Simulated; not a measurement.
All-electron atom: Og in [Rn] 5f14 6d10 7s2 7p6 (a chosen configuration; the ground configuration is not known). Calculated with a radial shooting solver on a logarithmic mesh with Libxc functionals: Dirac Kohn-Sham, PBEsol, spin-unpolarised, spherical densities, finite nucleus; Fermi nuclear charge, rms radius 6.14 fm (estimated from 0.836 A^(1/3) + 0.57 fm).

Radial electron density D(r) = 4 pi r^2 rho(r):

r (bohr)   D(r) (e/bohr)
0.000689           75.57
0.0009489          101.4
0.001296           131.0
0.001785           164.3
0.002458           196.7
0.003386           221.6
0.004662           231.6
0.006421           222.4
0.008772           201.0
0.01208            186.3
0.01664            200.2
0.02291            232.7
0.03155            237.5
0.04345            207.5
0.05983            216.0
0.08174            248.8
0.1126             203.9
0.155              181.3
0.2135             191.5
0.294              111.1
0.4049             85.92
0.5531             75.22
0.7617             42.09
1.049              24.46
1.445              13.37
1.989              6.429
2.74               2.827
3.743              1.005
5.154             0.2084
7.098            0.02066
9.775          0.0007309

D(r) has 5 maxima, at r = 0.00470, 0.0278, 0.0817, 0.194, 0.442 bohr, and minima at 0.0124, 0.0490, 0.141, 0.377 bohr, inside which lie 2.36, 10.38, 30.19, 63.89 electrons.

Cost: the calculation behind this took 0.26 s of wall time on one thread (processor not recorded).
